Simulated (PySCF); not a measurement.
Orbital gap (eV) of eight silicon and germanium compounds: PBE beside CAM-B3LYP, computed with PySCF for isolated molecules in the bases named; differences from unrounded values. The eight are the first of their class met in an unordered collection, after screening for sound electronic states; none was chosen by its value. Each molecule has one DFT geometry for both levels.

```
molecule                                                            basis  CAM-B3LYP   PBE  difference
--------------------------------------------------------------  ---------  ---------  ----  ----------
dihydroxy(methoxymethyl)silane (C₂H₈O₃Si), SMILES O[SiH](COC)O  def2-TZVP      10.79  5.91       -4.88
CH6FNOSi2, SMILES F[Si@@H]1CN[SiH2]O1                           def2-TZVP       9.61  4.96       -4.65
C₄H₇ClSi, SMILES C[Si](Cl)(C)C#C                                def2-TZVP      10.38  5.69       -4.69
C3H5FOSi, SMILES C#C[Si@H](O)CF                                 def2-TZVP       9.90  5.21       -4.69
C2H8O2Si, SMILES C[Si@H](OC)O                                   def2-TZVP      11.15  6.45       -4.70
C₃H₉NOSi, SMILES C/C=C/[Si@@H](N)O                              def2-TZVP       9.70  4.90       -4.80
CH7FN2Si, SMILES N[Si@H](F)NC                                   def2-TZVP      10.34  5.90       -4.44
3-silylpropylsilane (C3H12Si2), SMILES C([SiH3])CC[SiH3]        def2-TZVP      11.17  6.81       -4.36
```

PBE lies below CAM-B3LYP in 8 and above it in 0 of the eight; the mean signed difference is -4.65 and the largest -4.88 eV.
